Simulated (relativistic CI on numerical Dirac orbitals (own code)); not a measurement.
Radial Dirac CI calculation of Ir XXXIV.

Command:

```sh
python run_levels.py task.json out
```

Input:

```
atom Ir  Z=77  charge=33  electrons=44
nucleus A=193  rms_radius_fm=5.4032
hamiltonian dirac-coulomb  breit=on  qed=on  c_scale=0.8
orbitals kli  potential=per-configuration
slater_scale 0.5
correlation none
mixing on
grid step=0.0125 r_max=4.4
scf mixing=0.4 start=previous max_iterations=150 tolerance=2e-08 node_fill=0.05
configurations
  [Kr] 4d8
end
```

Output:

```
SCF 1: [Kr] 4d8
 iter      energy (Ha)   residual   last orbital (Ha)
    1    -17990.006122   4.48e+00    -43.76469
    2    -18043.058017   2.11e+00    -48.32380
    3    -18056.749570   1.29e-01    -52.71045
    4    -18056.830562   5.53e-02    -52.84532
    5    -18056.844798   9.98e-03    -52.68733
    6    -18056.845554   6.07e-05    -52.64022
    7    -18056.845557   3.12e-05    -52.64053
    8    -18056.845563   7.62e-07    -52.64063
    9    -18056.845563   7.55e-08    -52.64063
   10    -18056.845563   1.48e-08    -52.64063
orbital energies (Ha): 3p3/2 -140.8095  3d3/2 -125.3160  3d5/2 -120.8153  4s -71.6760  4p1/2 -67.3520  4p3/2 -60.4185  4d3/2 -53.8917  4d5/2 -52.6406
configuration averages (Ha): Dirac-Coulomb, Breit, QED
  4d8                         -18056.845563   32.896378   21.309764
levels: no., configuration, term, J, E (cm-1), weight
   1 4d8                    3F   4                0.0  0.83
   2 4d8                    1D   2            15177.6  0.48
   3 4d8                    1S   0            51235.3  0.55
   4 4d8                    3F   3           259580.4  1.00
   5 4d8                    3P   2           276143.0  0.51
   6 4d8                    3P   1           283826.1  1.00
   7 4d8                    1G   4           284612.6  0.83
   8 4d8                    3F   2           532285.3  0.64
   9 4d8                    3P   0           573836.2  0.55
lowest total energy -18003.649225 Ha
end: converged
```

Against the reference input this run has: speed of light × 0.8, start potential previous, Slater scale 0.5. The reference run ends at -17234.202349 Ha with Breit and QED terms. With a changed speed of light or nuclear radius the levels are not those of the real ion, and the QED model is not rescaled.
